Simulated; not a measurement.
Reactions of C2H6SSi (`CC([SiH3])=S`).

Computed with an electronic-structure code on PBE0-D4/def2-TZVP structures; ΔE is electronic, products minus reactants. CCSD(T)/CBS adds triple-zeta CCSD(T) − MP2 to the extrapolated MP2 energy (def2 sets, frozen cores). This one scheme is used for every species. Double bonds are as drawn, so ΔE can hold a change between cis and trans. DFT in def2-TZVPP. def2 core potentials past Kr. For Sn outer-core shells are correlated without core-valence functions, which leaves a few kJ/mol of doubt a bond. Each species was taken in one conformer, which may not be the lowest.

| reaction | ωB97X-V (eV) | r2SCAN-D4 (eV) | MP2/CBS(def2) (eV) | CCSD(T)/CBS(def2) (eV) |
| --- | --- | --- | --- | --- |
| `CC([SiH3])=S` → `[SiH3]/C=C\S` | 0.00 | -0.02 | 0.06 | 0.04 |
| `CC([SiH3])=S` + H₂ → `[SiH3]C=S` + CH₄ | -0.48 | -0.43 | -0.41 | -0.48 |
| `CC([SiH3])=S` + `N=CCl` → `C/N=C/Cl` + `[SiH3]C=S` | 0.40 | 0.45 | 0.45 | 0.41 |
| `CC([SiH3])=S` + H₂ → `CC=S` + SiH₄ | -0.34 | -0.27 | -0.19 | -0.27 |
| `CC([SiH3])=S` + `NC(=O)S` → `O=C(S)N[SiH3]` + `CC=S` | -0.63 | -0.59 | -0.63 | -0.63 |
| `CC([SiH3])=S` + `NBS` → `[SiH3]NBS` + `CC=S` | -0.52 | -0.48 | -0.51 | -0.52 |
| `CC([SiH3])=S` + `[NH2][AlH2]` → `CC(=S)[NH][AlH2]` + SiH₄ | -0.31 | -0.33 | -0.19 | -0.18 |
| `CC([SiH3])=S` + CH₃OH → `COC([SiH3])=S` + CH₄ | -0.18 | -0.30 | -0.10 | -0.09 |
| `CC([SiH3])=S` → `CC=S` + `[SiH2]` | 2.45 | 2.58 | 2.61 | 2.38 |
| `CC([SiH3])=S` + `[OH][SnH]([F])[F]` → `[F][SnH]([F])[O][SiH3]` + `CC=S` | -1.10 | -1.05 | -1.09 | -1.11 |

Largest T1 diagnostic: 0.017, for `COC([SiH3])=S`.

Wall-clock times of runs on species here (2 to 11 atoms): PBE0-D4/def2-TZVPP single point (20 runs), 0.05 to 7 s each; wB97X-V/def2-TZVPP single point (20 runs), 0.15 to 13 s each; PBE0-D4/def2-TZVP relaxation (20 runs), 0.15 to 78 s each; PBE0-D4/def2-TZVP vibrational analysis (18 runs), 0.15 s to 3.8 min each. They ran on 2 to 4 threads of various AMD EPYC, Arm Neoverse and Intel Xeon processors (where recorded). Some hosts were shared, and the program was a development build.
